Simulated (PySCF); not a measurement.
# A series of derivatives of [AlH3-][O+]1CCCC1

Parent skeleton `[AlH3-:1][O+:2]1[CH2:3][CH2:4][CH2:5][CH2:6]1`; one hydrogen on atom 3 is replaced by X. Hydrogens on one atom are averaged.

No solvent model, a single conformation, non-relativistic, one averaged value for each set of equivalent atoms. Structure optimised with PBE0-D3(BJ)/def2-SVP; NMR shieldings at PBE0/pcSseg-1/GIAO; PySCF 2.14.

References, each an isolated molecule treated in the same way: ²⁷Al (489.28 ppm) against AlH4-; ¹⁷O (334.56 ppm) against H2O; TMS for ¹³C (184.41 ppm), ¹H (31.27 ppm).

Parent (X = H): Al1 78.2, O2 40.0, C3 73.2, C4 28.6, C5 28.6, C6 73.2, H(Al1) 4.17, H(C3) 3.99, H(C4) 1.88 ppm. Effects are Δδ = δ(X) − δ(H), positive for deshielding.

Question: Give Δδ (ppm) for X = CH=NH, N=CH2, CH2CN, COO-.

Answer: 
| X | SMILES | Al1 | O2 | C3 | C4 | C5 | C6 | H(Al1) | H(C3) | H(C4) |
| --- | --- | --- | --- | --- | --- | --- | --- | --- | --- | --- |
| CH=NH | [H]/N=C\[C@@H]1CCC[O+]1[AlH3-] | +4.0 | +8.1 | +14.0 | +1.1 | -2.7 | -0.3 | +0.07 | +0.59 | +0.06 |
| N=CH2 | C=N[C@@H]1CCC[O+]1[AlH3-] | -2.0 | +55.9 | +30.0 | +5.5 | -4.3 | -1.1 | +0.03 | +0.40 | +0.07 |
| CH2CN | N#CC[C@@H]1CCC[O+]1[AlH3-] | +0.3 | +26.0 | +7.3 | +3.6 | -0.2 | +2.4 | -0.03 | +0.03 | +0.24 |
| COO- | O=C([O-])[C@H]1CCC[O+]1[AlH3-] | -16.2 | +26.0 | +13.1 | +3.4 | -2.3 | -3.3 | -0.17 | +0.25 | -0.06 |

Question: Which position responds most, and to which substituents?

Answer: O2: from +8.1 ppm with CH=NH to +55.9 ppm with N=CH2.

Experimental scales use liquid or dissolved standards, which lie at an offset from isolated H2O (liquid H2O: subtract about 36 ppm).

Run times: 5 timed runs behind this (PBE0/pcSseg-1 NMR shielding; inputs of 17 to 21 atoms) took 27 to 89 s of wall time each (median 84 s), on one thread of Arm Neoverse N1 or Arm Neoverse V2 (where recorded). Some hosts were shared with other jobs, which can slow a run.
